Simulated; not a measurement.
C2H6FSi (`CC[SiH]F`) radical, charge 0, multiplicity 2.

(1) Give a relaxed structure at PBE0-D4/def2-TZVP. (Best estimate.)

Results:

(1) The program gave:
Z-matrix (Å, degrees):
```
C
C 1 1.529
H 1 1.092 2 111.3
H 1 1.093 2 111.1 3 120.0
H 1 1.093 2 111.5 3 -120.0
Si 2 1.871 1 112.8 3 60.3
H 2 1.096 1 110.9 3 -179.6
H 2 1.094 1 110.8 3 -61.9
F 6 1.611 2 108.5 1 -56.9
H 6 1.496 2 111.2 1 59.6
```
This is one stationary point; other conformers may exist.

Wall-clock time of a run on this molecule: PBE0-D4/def2-TZVP vibrational analysis, 80 s. It ran on 4 threads of Arm Neoverse V2. Shared host; development build.
